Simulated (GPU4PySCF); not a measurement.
fluorene (C₁₃H₁₀), SMILES c1ccc2c(c1)Cc1ccccc1-2. Coordinates come from a B3LYP-D3(BJ)/def2-TZVP optimisation. The fused ring system is rigid, so there is only one conformer.

Computed equilibrium geometry at B3LYP-D3(BJ)/def2-TZVP (GPU4PySCF confirms it by a frequency run) as a Z-matrix, and its point group:
point group C2v.
```
C
C 1 1.3905
H 2 1.0827 1 120.81
C 2 1.3906 3 120.32 1 180.00
H 4 1.0824 2 119.75 3 0.00
C 4 1.3935 5 119.60 2 180.00
H 6 1.0823 4 119.67 5 0.00
C 6 1.3938 7 119.76 4 180.00
H 8 1.0834 6 120.19 7 0.00
C 8 1.3840 9 120.78 6 180.00
C 1 1.4645 2 130.96 3 0.00
C 11 1.3905 1 130.96 2 0.00
H 12 1.0827 11 120.81 1 0.00
C 12 1.3906 13 120.32 11 180.00
H 14 1.0824 12 119.75 13 0.00
C 14 1.3935 15 119.60 12 180.00
H 16 1.0823 14 119.67 15 0.00
C 16 1.3938 17 119.76 14 180.00
H 18 1.0834 16 120.19 17 0.00
C 18 1.3840 19 120.78 16 180.00
C 20 1.5104 18 129.57 19 0.00
H 21 1.0942 20 111.86 18 -59.82
H 21 1.0942 22 106.70 20 -122.62
```
Charge 0, spin multiplicity 1.
